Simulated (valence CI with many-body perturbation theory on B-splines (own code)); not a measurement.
**Lv LXXXVI: one-electron terms**

Level of theory: relativistic CI+MBPT: three valence electrons over a frozen Dirac-Fock core [Ar] 3d10, a basis of 11 s, 11 p, 9 d, 7 f, 5 g, 2 h, 1 i functions for each j, with the one-electron correlation potential Σ1 (screened to all orders), the two-electron term Σ2, the three-electron term Σ3, Breit, model QED; selected single and double excitations, second order for the rest (own B-spline code, finite nucleus).

No measured spectrum was set against this ion. As an estimate, large intervals hold to a few tenths of a per cent, small ones and those within an open d or f shell to about a per cent. The start configuration was taken from a lighter ion of the sequence.

These are the spectroscopic orbitals of the CI (the correlating ones are not listed), shaped by the core and the other valence electrons. h is the expectation value of the core's Dirac-Fock operator, without the valence repulsion; Σ1 is computed up to l = 3 at one energy for each symmetry, that of its lowest orbital but kept below the first core excitation, so for empty shells it is not the orbital's own correlation shift; Breit and QED include the response of the core.

```csv
Orbital,h (hartree),Σ1 (cm⁻¹),Breit (cm⁻¹),QED (cm⁻¹),⟨r⟩ (bohr)
4s1/2,-335.11,-20961,112138,75311,0.1975
5s1/2,-200.43,-7528,49434,34822,0.3314
6s1/2,-133.21,-3664,25687,18733,0.5005
7s1/2,-94.873,-2090,15250,11234,0.7042
4p1/2,-327.21,-24043,175040,20600,0.1914
5p1/2,-196.57,-8684,78214,9491,0.3274
6p1/2,-131.06,-4276,40278,5151,0.4980
7p1/2,-93.565,-2454,24068,3101,0.7034
4p3/2,-282.17,-15448,67480,19804,0.2244
5p3/2,-175.11,-6433,31918,9608,0.3694
6p3/2,-119.19,-3367,21274,5386,0.5491
7p3/2,-86.322,-2000,13031,3317,0.7636
4d3/2,-270.94,-19743,65601,-739,0.2109
5d3/2,-169.64,-7920,31528,-156,0.3589
6d3/2,-116.13,-4096,17633,-31.5,0.5414
4d5/2,-263.16,-16984,43019,2246,0.2186
5d5/2,-165.77,-6753,19789,1273,0.3684
6d5/2,-113.93,-3489,11198,769,0.5527
4f5/2,-252,-18086,32803,-2298,0.1925
5f5/2,-160.73,-6039,13952,-1098,0.3455
4f7/2,-249.44,-15938,16736,-537,0.1960
5f7/2,-159.33,-5382,7198,-202,0.3496
5g7/2,-156.53,,2170,-358,0.3117
5g9/2,-155.87,,581,74.4,0.3139
```

Among the shells of the start configuration 4s2 4p1, Σ1 is largest in size for 4p1/2, where it is 0.033 % of h.

Lowest root of each symmetry, sizes in configuration state functions:

| J | Parity | Roots | Reference | Variational | Second order | Change by selected CI (cm⁻¹) | Change by second order (cm⁻¹) |
| --- | --- | --- | --- | --- | --- | --- | --- |
| 1/2 | even | 9 | 44 | 8085 | 8745 | -9740 | 0 |
| 3/2 | even | 12 | 73 | 13382 | 7527 | -7014 | -1 |
| 5/2 | even | 13 | 81 | 17046 | 8695 | -7684 | -1 |
| 7/2 | even | 7 | 67 | 15532 | 10523 | -9662 | -3 |
| 9/2 | even | 3 | 49 | 11444 | 16586 | -10315 | -3 |
| 11/2 | even | 1 | 23 | 5236 | 7738 | -6148 | -3 |
| 1/2 | odd | 7 | 42 | 6671 | 6090 | -9747 | 0 |
| 3/2 | odd | 11 | 70 | 11496 | 9433 | -8225 | 0 |
| 5/2 | odd | 11 | 74 | 13762 | 11944 | -9142 | -1 |
| 7/2 | odd | 7 | 64 | 13643 | 17143 | -8890 | -1 |
| 9/2 | odd | 2 | 42 | 9282 | 13675 | -5131 | -4 |

Time and hardware: the calculation behind this took 2 min of wall time on one thread of Arm Neoverse V1. The host was shared with other jobs.
